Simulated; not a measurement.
A nudged elastic band was laid between two geometries of BrClZn + H2 (5 atoms, charge 0, multiplicity 1).

Theory: RKS PBE0-D4/def2-SVP.

```
movable images  : 7
climbing image  : yes
spring          : 5.0 eV/Å²
optimiser       : quadratic models (default)
start path      : through a guess of the saddle point
force threshold : 0.05 eV/Å
iteration limit : 60
end points      : relaxed
```

First end point:

```xyz
5
Properties=species:S:1:pos:R:3
Zn -0.580 -0.697 -0.295
Br 0.830 -1.492 -1.834
Cl -2.050 -0.105 1.096
H 1.186 1.066 0.276
H 0.614 1.229 0.756
```

Last end point:

```xyz
5
Properties=species:S:1:pos:R:3
Zn -0.772 0.448 0.854
Br 0.830 -0.855 -1.257
Cl -2.250 -1.015 0.389
H 2.076 -0.164 -1.355
H 0.116 1.586 1.369
```

(1) What changes between the two ends?

(2) What energy profile does the band end with?

(3) What is the geometry of the highest image?

(4) What are the harmonic wavenumbers there?

Answers

(1) Bonds broken: H4–H5. Bonds formed: Zn1–H5, Br2–H4. BrClZn + H2 becomes BrClH2Zn.

(2) The run converged. The highest image is number 4 of 0 to 8, 1.44 eV above the first end and 0.39 eV above the last; the last end lies 1.06 eV above the first. A vibrational analysis at the climbing image gives one clearly imaginary mode, 750i cm⁻¹: a first-order saddle point. The orbitals stay closed-shell, which can raise the energy where a bond breaks towards radicals; this wasn't checked here.

```json
{"image": "0", "path coordinate (Å)": "0.00", "energy (eV)": "0.00", "H4–H5 (Å)": "0.76", "Zn1–H5 (Å)": "2.50", "Br2–H4 (Å)": "3.34"}
{"image": "1", "path coordinate (Å)": "0.48", "energy (eV)": "0.04", "H4–H5 (Å)": "0.77", "Zn1–H5 (Å)": "2.50", "Br2–H4 (Å)": "2.87"}
{"image": "2", "path coordinate (Å)": "0.96", "energy (eV)": "0.25", "H4–H5 (Å)": "0.78", "Zn1–H5 (Å)": "2.23", "Br2–H4 (Å)": "2.47"}
{"image": "3", "path coordinate (Å)": "1.44", "energy (eV)": "0.86", "H4–H5 (Å)": "0.85", "Zn1–H5 (Å)": "1.88", "Br2–H4 (Å)": "2.06"}
{"image": "4", "path coordinate (Å)": "1.92", "energy (eV)": "1.44", "H4–H5 (Å)": "1.19", "Zn1–H5 (Å)": "1.65", "Br2–H4 (Å)": "1.64"}
{"image": "5", "path coordinate (Å)": "2.49", "energy (eV)": "1.20", "H4–H5 (Å)": "1.78", "Zn1–H5 (Å)": "1.55", "Br2–H4 (Å)": "1.45"}
{"image": "6", "path coordinate (Å)": "3.05", "energy (eV)": "1.12", "H4–H5 (Å)": "2.41", "Zn1–H5 (Å)": "1.54", "Br2–H4 (Å)": "1.43"}
{"image": "7", "path coordinate (Å)": "3.62", "energy (eV)": "1.07", "H4–H5 (Å)": "3.09", "Zn1–H5 (Å)": "1.54", "Br2–H4 (Å)": "1.43"}
{"image": "8", "path coordinate (Å)": "4.18", "energy (eV)": "1.06", "H4–H5 (Å)": "3.78", "Zn1–H5 (Å)": "1.53", "Br2–H4 (Å)": "1.43"}
```

(3) 
```xyz
5
Properties=species:S:1:pos:R:3:forces:R:3
Zn -0.534 0.084 0.396 -0.01 0.02 0.02
Br 1.027 -0.894 -1.484 0.02 0.00 -0.02
Cl -2.481 -0.512 0.947 0.01 0.00 -0.01
H 1.164 0.310 -0.377 -0.02 -0.01 0.00
H 0.824 1.011 0.518 0.00 0.00 0.00
```

(4) 750i, 85, 236, 265, 428, 890, 936, 1263, 1673 cm⁻¹.

Time of the run: 2.5 min on 2 threads of Arm Neoverse V2, with other jobs on the host, peak memory 0.21 GiB.
